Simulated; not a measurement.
Reactions of CH5IOSi, SMILES `C[SiH](O)I`.

Gas-phase electronic energies from the program, PBE0-D4/def2-TZVP geometries. CBS: MP2 limit from def2 TZ/QZ plus the TZ coupled-cluster correction, frozen cores. This one scheme is used for every species. def2 core potentials past Kr. For I outer-core shells are correlated without core-valence functions, which leaves a few kJ/mol of doubt a bond. Each species was taken in one conformer, which may not be the lowest.

(1) Order these by ΔE at CCSD(T)/CBS, lowest first. (Estimate.)
A. `C[SiH](O)I` + `N[SiH](N)O` → `CN[SiH](N)O` + `O[SiH2]I`
B. `C[SiH](O)I` + H₂S → `C[SiH](O)S` + HI
C. `C[SiH](O)I` + HCl → `C[SiH](O)Cl` + HI
D. `C[SiH](O)I` + `N=CF` → `C/N=C\F` + `O[SiH2]I`

Largest T1 diagnostic: 0.013, for `N=CF`.

## Answers

(1) C (-3.2 kcal/mol), B (+6.7 kcal/mol), D (+17.8 kcal/mol), A (+23.2 kcal/mol).

Wall-clock times of runs on species here: PBE0-D4/def2-TZVP vibrational analysis (9 runs), 1.5 s to 2.7 min each. They ran on 2 threads of various AMD EPYC and Arm Neoverse processors (where recorded). Some shared hosts; development build.
